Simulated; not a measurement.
Calculated with an electronic-structure code (gas phase, PBE0-D4/def2-TZVP geometries, no zero-point term in ΔE). CCSD(T)/CBS is the MP2 limit (def2-TZVPP, def2-QZVPP) plus CCSD(T) − MP2 in def2-TZVPP, frozen cores. Functionals use def2-TZVPP. One conformer a species, not always the lowest.

`CN[SiH](C)O` + `O[SiH3]` → `C[SiH](O)[SiH2]O` + CH₃NH₂  (formal exchange of groups at the Si–N bond)

CCSD(T)/CBS gives +0.87 eV.

(1) Another level gave +0.81 eV. Which?
A. HF/def2-TZVPP
B. r2SCAN-D4/def2-TZVPP
C. PBE-D4/def2-TZVPP
D. B2PLYP/def2-TZVPP

Largest T1 diagnostic among the species: 0.012.

Results:

(1) B. r2SCAN-D4 0.81, HF/def2-TZVPP 1.01, B2PLYP 0.88, PBE-D4 0.65 eV.

In def2-TZVPP, CCSD(T) changes the Hartree–Fock value by −0.13 eV (the triples alone add −0.02 eV) and MP2 changes it by −0.05 eV. From PBE to PBE0 (25 % exact exchange), in def2-TZVPP and without D4, ΔE moves by +0.07 eV.

CCSD(T)/CBS has its own doubt, a few kJ/mol and more with outer-core shells, so smaller differences from it don't rank the levels.

Wall times of runs on species here: CCSD(T)/def2-TZVPP single point (4 runs), 5.5 s to 5.6 min each. They ran on 2 to 4 threads of Arm Neoverse V1 or Arm Neoverse V2 (where recorded). Some shared hosts; development build.
